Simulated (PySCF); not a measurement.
1,1,1-trifluoropropane (C3H5F3), SMILES FC(F)(CC)F. Atoms are numbered in the order given.

```xyz
11

C     -0.0905    -2.0822     0.0000
C      0.8036    -0.8443     0.0000
C      0.0219     0.4498     0.0000
F     -0.7744     0.5562     1.0852
F      0.8407     1.5206     0.0000
F     -0.7744     0.5562    -1.0852
H     -0.7351    -2.0989    -0.8912
H     -0.7351    -2.0989     0.8912
H      0.5225    -2.9948     0.0000
H      1.4555    -0.8220    -0.8868
H      1.4555    -0.8220     0.8868
```
Charge 0, spin multiplicity 1.

The structure is a stationary point at TPSSh-D3(BJ)/def2-SVP.

All values below come from PBE/def2-TZVP in PySCF.

ESP charges are fitted to the potential on shells at 1.4 to 2.0 van der Waals radii. Atomic charges (e):

| atom | Löwdin | Mulliken | meta-Löwdin | IAO | ESP fit |
|---|---|---|---|---|---|
| C1 | -0.31 | -0.38 | -0.35 | -0.43 | -0.36 |
| C2 | -0.27 | -0.21 | -0.24 | -0.31 | -0.07 |
| C3 | -0.72 | 0.39 | 0.74 | 0.78 | 0.47 |
| F4 | 0.20 | -0.14 | -0.27 | -0.28 | -0.17 |
| F5 | 0.20 | -0.14 | -0.26 | -0.27 | -0.20 |
| F6 | 0.20 | -0.14 | -0.27 | -0.28 | -0.17 |
| H7 | 0.13 | 0.13 | 0.12 | 0.15 | 0.11 |
| H8 | 0.13 | 0.13 | 0.12 | 0.15 | 0.11 |
| H9 | 0.13 | 0.13 | 0.13 | 0.15 | 0.12 |
| H10 | 0.15 | 0.12 | 0.13 | 0.16 | 0.08 |
| H11 | 0.15 | 0.12 | 0.13 | 0.16 | 0.08 |

Computed Mayer and Wiberg (Löwdin basis) orders of the bonds:
```json
[
 {"bond": "C1–C2", "Mayer": "1.00", "Wiberg": "1.29"},
 {"bond": "C2–C3", "Mayer": "1.02", "Wiberg": "1.19"},
 {"bond": "C3–F4", "Mayer": "1.16", "Wiberg": "1.75"},
 {"bond": "C3–F5", "Mayer": "1.18", "Wiberg": "1.76"},
 {"bond": "C3–F6", "Mayer": "1.16", "Wiberg": "1.75"},
 {"bond": "C1–H7", "Mayer": "0.96", "Wiberg": "0.90"},
 {"bond": "C1–H8", "Mayer": "0.96", "Wiberg": "0.90"},
 {"bond": "C1–H9", "Mayer": "0.96", "Wiberg": "0.90"},
 {"bond": "C2–H10", "Mayer": "0.94", "Wiberg": "0.83"},
 {"bond": "C2–H11", "Mayer": "0.94", "Wiberg": "0.83"}
]
```
